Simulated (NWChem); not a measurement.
```csv
,SMILES,formula,geometry optimised at
A,[F][Bi]([F])[SiH3],SiBiH3F2,PBE0/def2-SVP
B,[Cl][Al]([Cl])[NH2],AlNH2Cl2,PBE0/def2-SVP
C,FB([SiH3])F,BSiH3F2,PBE0/def2-SVP
D,[F][Al]([F])[SiH3],AlSiH3F2,PBE0/def2-SVP
```

**Question.** Rank by static isotropic polarisability, lowest first, as NWChem gives it at PBE0/def2-SVPD; def2 core potentials past Kr. Flexible species stand in one conformer each, which need not be the lowest.

**Answer.** C (44.2 bohr³), D (55.1 bohr³), B (58.9 bohr³), A (77.7 bohr³)
